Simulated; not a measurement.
Family: larger H-ended Ge nanodots. All species are isolated molecules in the gas phase. Each species was relaxed from one start; no search for lower structures was made at this level.

Level of theory: the program with PBE-D3(BJ)/def2-SVP.

| species | vertical ionisation energy (Delta-SCF) (eV) | HOMO (eV) |
|---|---|---|
| Ge10H16 nanodot | 8.29 | -6.53 |
| Ge26H32 nanodot | 7.18 | -5.88 |
| Ge29H36 nanodot | 7.21 | -5.92 |
| Ge35H36 nanodot | 7.00 | -5.80 |
